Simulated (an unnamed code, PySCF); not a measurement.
Species: dimethoxysilane, C2H8O2Si, net charge 0, singlet state. SMILES: CO[SiH2]OC
Geometry from a B3LYP-D3(BJ)/def2-TZVP (unnamed code) optimisation:
```xyz
13

Si    -0.0419     0.7340     0.5386
O     -1.1044    -0.5123     0.6294
C     -2.0192    -0.8560    -0.4009
O      1.1035     0.5285    -0.6175
C      2.0958    -0.4868    -0.5843
H      0.5768     0.7883     1.8792
H     -0.7347     1.9805     0.1524
H     -1.5022    -1.3183    -1.2460
H     -2.7365    -1.5685     0.0058
H     -2.5633     0.0227    -0.7618
H      1.6610    -1.4669    -0.7976
H      2.8407    -0.2584    -1.3462
H      2.5921    -0.5288     0.3904
```

Wanted: vertical ionisation energy (to the doublet state of charge +1; each state is the SCF solution reached for its spin; for the doublet T1 is 0.053), in eV. Cores are frozen in the correlated levels unless marked. UHF or UKS for open shells. No spin-orbit coupling. Non-relativistic. 

| level | program | vertical ionisation energy (eV) |
|---|---|---|
| HF/aug-cc-pV(D+d)Z | unnamed code | 9.69 |
| HF/aug-cc-pV(T+d)Z | unnamed code | 9.69 |
| SVWN5/def2-TZVPD | unnamed code | 9.86 |
| PBE/def2-TZVPD | unnamed code | 9.72 |
| r2SCAN/def2-TZVPD | unnamed code | 9.92 |
| BHLYP/def2-TZVPD | unnamed code | 10.60 |
| CAM-B3LYP/def2-TZVPD | unnamed code | 10.56 |
| wB97X-V/def2-TZVPD | unnamed code | 10.65 |
| B2PLYP/def2-TZVPD | unnamed code | 10.58 |
| MP2/aug-cc-pV(D+d)Z | unnamed code | 11.24 |
| RI-MP2/aug-cc-pV(T+d)Z | unnamed code | 11.40 |
| SCS-MP2/aug-cc-pV(D+d)Z | unnamed code | 11.15 |
| CCSD/aug-cc-pV(D+d)Z | unnamed code | 10.75 |
| CCSD(T)/aug-cc-pV(D+d)Z | unnamed code | 10.73 |

For comparison, minus the highest occupied orbital energy (PySCF): 9.84 eV at M06-2X/def2-TZVPD, 12.17 eV at HF/def2-TZVPD, 7.42 eV at TPSSh/def2-TZVPD.
